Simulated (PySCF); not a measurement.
One of the candidates below gave these computed data.

All candidates are C7H9O3P.

* NMR, other nuclei: isotropic shieldings of nuclei other than C and H, by class: -55 (1 O), -31 (1 O), 167 (1 O), 111 (1 P) ppm [GIAO PBE0/pcSseg-1]
* Rotational structure: rotational constants A, B, C: 2.136, 0.600, 0.473 GHz [GFN2-xTB]
* 13C NMR: chemical shifts (computed TMS as zero) by class: 185.9 (1 C), 166.8 (1 C), 164.6 (1 C), 147.0 (1 C), 50.5 (1 C), 16.0 (1 C), 15.0 (1 C) ppm [GIAO PBE0/pcSseg-1]
* Dipole: 2.65 D [PBE0/pcSseg-1]
* 1H NMR: chemical shifts (computed TMS as zero) by class: 4.13 (3 H), 2.58 (3 H), 2.38 (3 H) ppm [GIAO PBE0/pcSseg-1]

Electronic properties: PySCF, gas phase, density fitting. Levels stand in brackets. The structure is a single GFN2-xTB conformer in the gas phase; no vibrational or solvent corrections. GFN2-xTB frequencies show an imaginary mode (30i cm⁻¹), so this geometry is no minimum at that level. Each NMR value is the plain mean over a class of atoms that symmetry, rotation or inversion makes alike.

Task: Which candidate is it?
A. `Cc1ccccc1P(=O)(O)O`
B. `Cc1ccc(P(=O)(O)O)cc1`
C. `COC(=O)c1oc(C)c(C)p1`
D. `C=C(C)[P@@](=O)(O)c1ccoc1`
E. `Cc1cccc(P(=O)(O)O)c1`

Result: C. It is `COC(=O)c1oc(C)c(C)p1`. Numbering: `[CH3:1][O:2][C:3](=[O:4])[c:5]1[o:6][c:7]([CH3:8])[c:9]([CH3:10])[p:11]1`. 7 carbons fall into 7 classes; from least to most shielded: substituted aromatic carbon [C5] (185.9 ppm), substituted aromatic carbon [C7] (166.8 ppm), ester carbonyl carbon [C3] (164.6 ppm), substituted aromatic carbon [C9] (147.0 ppm), methoxy carbon [C1] (50.5 ppm), benzylic-type carbon [C8] (16.0 ppm), benzylic-type carbon [C10] (15.0 ppm). Hydrogen classes from least to most shielded: 3 H on a methoxy carbon, C1 (4.13 ppm, a mean of values up to 1.8 ppm apart in this geometry), 3 H on a benzylic-type carbon, C8 (2.58 ppm), 3 H on a benzylic-type carbon, C10 (2.38 ppm). The other shieldings belong to: -55 ppm, ester carbonyl oxygen [O4]; -31 ppm, furan-type oxygen [O6]; 167 ppm, ester single-bonded oxygen [O2]; 111 ppm, phosphorus bonded to 2 C [P11]. By its constants the optimised geometry is an asymmetric top.

The others, at the same levels:
- `C=C(C)[P@@](=O)(O)c1ccoc1` fails: its computed 13C shifts are 154.2 (1 C), 150.5 (1 C), 148.0 (1 C), 132.6 (1 C), 126.6 (1 C), 118.5 (1 C), 20.4 (1 C) ppm, 1H shifts are 7.85 (1 H), 7.56 (1 H), 6.87 (1 H), 6.34 (1 H), 6.01 (1 H), 2.78 (1 H), 2.16 (3 H) ppm and rotational constant A is 1.581 GHz (against 2.136 GHz).
- `Cc1ccccc1P(=O)(O)O` fails: its computed 13C shifts are 146.8 (1 C), 138.5 (1 C), 136.9 (1 C), 134.8 (1 C), 134.4 (1 C), 130.0 (1 C), 24.5 (1 C) ppm, 1H shifts are 8.12 (1 H), 7.73 (1 H), 7.57 (1 H), 7.54 (1 H), 3.42 (2 H), 2.87 (3 H) ppm and rotational constant A is 1.751 GHz (against 2.136 GHz).
- `Cc1cccc(P(=O)(O)O)c1` fails: its computed 13C shifts are 143.4 (1 C), 138.2 (1 C), 135.6 (1 C), 135.5 (1 C), 133.7 (1 C), 133.3 (1 C), 23.9 (1 C) ppm, 1H shifts are 7.94 (1 H), 7.87 (1 H), 7.67 (1 H), 7.63 (1 H), 3.30 (2 H), 2.56 (3 H) ppm and rotational constant A is 1.918 GHz (against 2.136 GHz).
- `Cc1ccc(P(=O)(O)O)cc1` fails: it has 5 carbon classes against 7; its computed 13C shifts are 148.6 (1 C), 136.4 (2 C), 133.7 (2 C), 132.2 (1 C), 24.3 (1 C) ppm, 1H shifts are 8.02 (2 H), 7.57 (2 H), 3.25 (2 H), 2.55 (3 H) ppm and rotational constant A is 2.515 GHz (against 2.136 GHz).

Each candidate is one conformer, not necessarily the lowest. Dipoles, sizes and rotational constants follow the conformer. The torsions of the flexible species, by atom-mapped SMILES:
- `[CH3:1][O:2][C:3](=[O:4])[c:5]1[o:6][c:7]([CH3:8])[c:9]([CH3:10])[p:11]1`: C1–O2–C3–O4 0°, O2–C3–C5–O6 180°
- `[CH2:1]=[C:2]([CH3:3])[P@@:4](=[O:5])([OH:6])[c:7]1[cH:8][cH:9][o:10][cH:11]1`: C1–C2–P4–O5 9°, C2–P4–C7–C8 -72°, H–O6–P4–C2 -137°
- `[CH3:1][c:2]1[cH:3][cH:4][cH:5][cH:6][c:7]1[P:8](=[O:9])([OH:10])[OH:11]`: C6–C7–P8–O9 4°, H–O10–P8–C7 -129°, H–O11–P8–C7 124°
- `[CH3:1][c:2]1[cH:3][cH:4][cH:5][c:6]([P:7](=[O:8])([OH:9])[OH:10])[cH:11]1`: C5–C6–P7–O8 178°, H–O9–P7–C6 110°, H–O10–P7–C6 -147°
- `[CH3:1][c:2]1[cH:3][cH:4][c:5]([P:6](=[O:7])([OH:8])[OH:9])[cH:10][cH:11]1`: C4–C5–P6–O7 172°, H–O8–P6–C5 110°, H–O9–P6–C5 -149°

Cost: 5 timed runs behind this (PBE0/pcSseg-1 NMR shielding; inputs of 20 atoms) took 42 s to 3 min of wall time each (median 60 s), on one thread of various AMD EPYC, Arm Neoverse and Intel Xeon processors (where recorded). Some hosts were shared with other jobs, which can slow a run.
